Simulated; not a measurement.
Pulling on the C1–H4 bond in N-methylmethanimine (SMILES C=NC) (multiplicity 1 held, fragments rigid). Energies count from the point at 1.092 Å.
Geometry at that point (charge 0, multiplicity 1):
```csv
atom,x (Å),y (Å),z (Å)
C,1.0907,-0.3756,-0.0039
N,-0.0396,0.4998,0.2247
C,-1.1803,0.1063,-0.1344
H,1.8220,0.1452,-0.6258
H,1.5768,-0.5834,0.9517
H,0.8208,-1.3261,-0.4849
H,-1.3608,-0.8667,-0.6118
H,-2.0440,0.7482,0.0278
```

Restricted levels (R-, RO-) in cc, def2 and unpolarised 6-31G sets keep to the state of the molecule at rest. Unrestricted levels (U-) break spin symmetry where that is lower. Active spaces are followed from a long bond inwards. Curves can end on different states.

Cores are frozen in the correlated methods.

Run with Gaussian orbitals. Values without a source in brackets are computed.

```
level                                energy at R = 3.495 Å (kJ/mol)
-----------------------------------  ------------------------------
R-HF/cc-pVDZ                                                  767.3
U-HF/cc-pVDZ                                                  347.4
R-MP2/cc-pVDZ                                                 597.9
R-SCS-MP2/cc-pVDZ                                             571.1
R-CCSD/cc-pVDZ                                                501.9
U-CCSD/cc-pVDZ                                                444.7
U-CCSD(T)/cc-pVDZ                                             446.8
CASSCF(2,2)/cc-pVDZ                                               ?
FIC-MRCISD+Q on CASSCF(2,2)/cc-pVDZ                           445.4
```

At this bond length R-CCSD, like the other restricted single-reference levels in the table, ends too high: that is a failure of the method on a closed-shell reference, not the true energy of the stretched bond.

### Question
What belongs in the gaps?

### Answer

- CASSCF(2,2)/cc-pVDZ, energy at R = 3.495 Å (kJ/mol): 408.9

Doubts at one or more of the structures used: a restricted determinant that unrestricted orbitals would lower (R-HF/cc-pVDZ, R-MP2/cc-pVDZ, R-SCS-MP2/cc-pVDZ, R-CCSD/cc-pVDZ); a spin-contaminated determinant (U-HF/cc-pVDZ, U-CCSD/cc-pVDZ, U-CCSD(T)/cc-pVDZ); other coupled-cluster roots lie near (R-CCSD/cc-pVDZ); T1 above 0.05 (R-CCSD/cc-pVDZ).
